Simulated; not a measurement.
Reactions of CH5FGeO2, SMILES `OC(F)[O][GeH3]`.

Gas-phase electronic energies from the program, PBE0-D4/def2-TZVP geometries. CCSD(T)/CBS adds triple-zeta CCSD(T) − MP2 to the extrapolated MP2 energy (def2 sets, frozen cores). This one scheme is used for every species. DFT in def2-TZVPP. For Ge, Se outer-core shells are correlated without core-valence functions, which leaves a few kJ/mol of doubt a bond. Scalar relativity is left out up to krypton. One conformer a species, not always the lowest.

```json
{"reaction": "`OC(F)[O][GeH3]` + `CCN` → `CC[NH][GeH3]` + `OC(O)F`", "HF/CBS(def2) (kJ/mol)": "40", "ωB97X-V (kJ/mol)": "37", "ωB97M-V (kJ/mol)": "36", "CCSD(T)/CBS(def2) (kJ/mol)": "32"}
{"reaction": "`OC(F)[O][GeH3]` + `CN[SiH2]F` → `C[N]([GeH3])[SiH2]F` + `OC(O)F`", "HF/CBS(def2) (kJ/mol)": "38", "ωB97X-V (kJ/mol)": "30", "ωB97M-V (kJ/mol)": "29", "CCSD(T)/CBS(def2) (kJ/mol)": "23"}
{"reaction": "`OC(F)[O][GeH3]` + H₂ → GeH₄ + `OC(O)F`", "HF/CBS(def2) (kJ/mol)": "0", "ωB97X-V (kJ/mol)": "13", "ωB97M-V (kJ/mol)": "12", "CCSD(T)/CBS(def2) (kJ/mol)": "13"}
{"reaction": "`OC(F)[O][GeH3]` + `C=S` → `S=[CH][GeH3]` + `OC(O)F`", "HF/CBS(def2) (kJ/mol)": "60", "ωB97X-V (kJ/mol)": "50", "ωB97M-V (kJ/mol)": "48", "CCSD(T)/CBS(def2) (kJ/mol)": "44"}
{"reaction": "`OC(F)[O][GeH3]` + `C[SeH]` → `C[Se]C(O)F` + `[OH][GeH3]`", "HF/CBS(def2) (kJ/mol)": "55", "ωB97X-V (kJ/mol)": "40", "ωB97M-V (kJ/mol)": "38", "CCSD(T)/CBS(def2) (kJ/mol)": "31"}
{"reaction": "`OC(F)[O][GeH3]` + `OPO` → `O[P](O)[GeH3]` + `OC(O)F`", "HF/CBS(def2) (kJ/mol)": "53", "ωB97X-V (kJ/mol)": "33", "ωB97M-V (kJ/mol)": "30", "CCSD(T)/CBS(def2) (kJ/mol)": "30"}
```

Largest T1 diagnostic: 0.016, for `C=S`.

Wall-clock times of runs on species here (2 to 13 atoms): PBE0-D4/def2-TZVPP single point (15 runs), 0.05 to 11 s each on 2 to 4 threads, plus one NVIDIA H100 GPU for one of the runs; PBE0-D4/def2-TZVP vibrational analysis (13 runs), 0.15 s to 3.2 min each on 2 to 4 threads, plus one NVIDIA H100 GPU for 2 of the runs. They ran on various AMD EPYC, Arm Neoverse and Intel Xeon processors (where recorded). Some hosts and some GPUs were shared with other jobs. The program was a development build.
